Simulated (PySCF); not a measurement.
Species: C5H11FO.
Numbering: `[CH3:1][O:2][CH2:3][C@H:4]([CH3:5])[CH2:6][F:7]` (hydrogens: H8, H9, H10 on C1; H11, H12 on C3; H13 on C4; H14, H15, H16 on C5; H17, H18 on C6)

Structure optimised with GFN2-xTB, isolated species.

(1) Give the optimised bond lengths and angles.

Answers

(1) 
| bond | length (Å) |
| --- | --- |
| C1–O2 | 1.404 |
| O2–C3 | 1.409 |
| C3–C4 | 1.529 |
| C4–C5 | 1.526 |
| C4–C6 | 1.527 |
| C6–F7 | 1.374 |
| C1–H8, C1–H10 | 1.097 |
| C1–H9 | 1.088 |
| C3–H11 | 1.103 |
| C3–H12 | 1.101 |
| C4–H13 | 1.094 |
| C5–H14, C5–H15, C5–H16 | 1.087 |
| C6–H17 | 1.095 |
| C6–H18 | 1.093 |

Bonds in one row agree within 0.01 Å and their mean is given. A selection of angles:
| angle | degrees |
| --- | --- |
| O2–C1–H8 | 111.3 |
| O2–C1–H9 | 106.7 |
| H8–C1–H9 | 109.5 |
| C1–O2–C3 | 113.0 |
| O2–C3–C4 | 109.4 |
| O2–C3–H11 | 110.0 |
| O2–C3–H12 | 110.0 |
| C4–C3–H11 | 110.0 |
| C4–C3–H12 | 109.6 |
| H11–C3–H12 | 107.8 |
| C3–C4–C5 | 110.9 |
| C3–C4–C6 | 109.3 |
| C3–C4–H13 | 108.3 |
| C5–C4–C6 | 111.0 |
| C5–C4–H13 | 109.6 |
| C6–C4–H13 | 107.6 |
| C4–C5–H14 | 110.5 |
| C4–C5–H15 | 110.7 |
| H14–C5–H15 | 108.6 |
| C4–C6–F7 | 110.5 |
| C4–C6–H17 | 111.5 |
| C4–C6–H18 | 110.6 |
| F7–C6–H17 | 106.6 |
| F7–C6–H18 | 107.1 |
| H17–C6–H18 | 110.4 |

Dihedral angles: C1–O2–C3–C4 -179° (antiperiplanar); O2–C3–C4–C5 -177° (antiperiplanar); C3–C4–C6–F7 -173° (antiperiplanar).

O2 (ether oxygen) is bent (angle 113.0°). All 3 C–C bonds measure 1.526 to 1.529 Å. Of the pairs four or more bonds apart, O2···H18 is among the closest relative to their van der Waals radii: 2.48 Å, 91 % of the sum of Bondi's values.

Point group: C1 (no symmetry element, even within 0.4 Å). No GFN2-xTB frequencies stand behind this structure, so it isn't proved a minimum. The numbers are those of one conformer.

The numbers are calculated, not measured.

Run time: the TDDFT B3LYP/def2-SVPD run behind this (18 atoms in its input) took 79 s of wall time on one thread of Arm Neoverse N1, with a peak memory of 0.94 GiB. The host was shared with other jobs, which can slow a run.
